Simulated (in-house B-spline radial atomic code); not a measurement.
Configurations of the neptunium ion Np⁸⁺, with energies counted from [Xe] 4f14 5d10 (5f5/2)1 6s2 (6p1/2)2 (6p3/2)2. Level of theory: Dirac-Hartree-Fock, average of each configuration as written, Fermi nucleus of rms radius 5.74355 fm; calculated with a radial B-spline atomic code at the basis-set limit. Energies include first-order Breit, QED and recoil terms.

Occupations are held fixed; configurations that lie above the ionisation limit could autoionise.

```
                                                      configuration  E - E(ref) (eV)  highest orbital  its <r> (bohr)
             [Xe] 4f14 5d10 (5f7/2)1 6s2 (6p1/2)2 (6p3/2)1 (6d3/2)1           31.034            6d3/2           1.885
                      [Xe] 4f14 5d10 6s2 (6p1/2)2 (6p3/2)2 (7g7/2)1           87.707            7g7/2           6.303
         [Xe] 4f14 (5d3/2)3 (5d5/2)6 (5f5/2)1 6s2 (6p1/2)1 (6p3/2)4           122.96            5f5/2           1.088
[Xe] 4f14 (5d3/2)4 (5d5/2)5 (5f7/2)1 6s2 (6p1/2)2 (6p3/2)2 (6f5/2)1           164.21            6f5/2           2.633
[Xe] 4f14 (5d3/2)3 (5d5/2)6 (5f7/2)1 6s2 (6p1/2)2 (6p3/2)2 (8g7/2)1           210.73            8g7/2           8.661
[Xe] 4f14 (5d3/2)3 (5d5/2)6 (5f5/2)1 6s2 (6p1/2)1 (6p3/2)3 (9d5/2)1           218.78            9d5/2           7.233
```

Q: Order these further configurations by energy, lowest first.
A. [Xe] 4f14 5d10 (5f5/2)1 6s2 (6p3/2)3 (8g9/2)1
B. [Xe] 4f14 5d10 (5f7/2)1 6s2 (6p1/2)2 (6p3/2)1 (10d5/2)1
C. [Xe] 4f14 (5d3/2)3 (5d5/2)6 (5f5/2)1 6s2 (6p1/2)1 (6p3/2)3 10s1
D. [Xe] 4f14 5d10 6s2 (6p1/2)1 (6p3/2)4
E. [Xe] 4f14 5d10 (5f5/2)1 6s2 (6p1/2)1 (6p3/2)3

A: D (6.2648 eV), E (13.348 eV), B (100.8 eV), A (127.62 eV), C (219.85 eV).

Q: How far above the reference does [Xe] 4f14 5d10 (5f7/2)1 6s2 (6p1/2)1 (6p3/2)3 lie?

A: 14.336 eV; its least bound orbital is 5f7/2 with <r> = 1.126 bohr.

Q: How far above the reference does [Xe] 4f14 5d10 (5f5/2)1 6s2 (6p3/2)4 lie?

A: 27.927 eV; its least bound orbital is 5f5/2 with <r> = 1.104 bohr.

Timing: 14 timed runs behind this took 1.4 to 1.9 s of wall time each (median 1.7 s), on one thread (processor not recorded).
